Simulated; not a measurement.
The gradient vanishes at this geometry of CH5Si3 (charge +1) (point group C1).

```xyz
9

Si     1.9247    -0.1964    -0.9872
Si    -0.0690     0.4738    -0.1761
C     -1.4399    -0.7428     0.0625
Si     2.7223     0.2406     1.0633
H     -0.4336     1.9052     0.0297
H      2.5192     1.2368    -0.3471
H     -1.1204    -1.7811    -0.0886
H     -1.8455    -0.6285     1.0821
H     -2.2578    -0.5075    -0.6388
```
Charge +1, spin multiplicity 1.

Task: Is this stationary point a minimum or a saddle point for PBE-D3(BJ)/def2-TZVP, restricted? Give the evidence from the Hessian.

Result: Minimum. Vibrational wavenumbers (cm⁻¹): 95, 116, 129, 160, 435, 458, 495, 586, 660, 707, 748, 868 (the lowest ones). The finite-difference Hessian keeps the D3 coordination weights fixed. Another start of this set ends 23.64 kJ/mol lower at this level (bonds 3 C–H, 1 C–Si, 2 H–Si, 3 Si–Si; Cs).
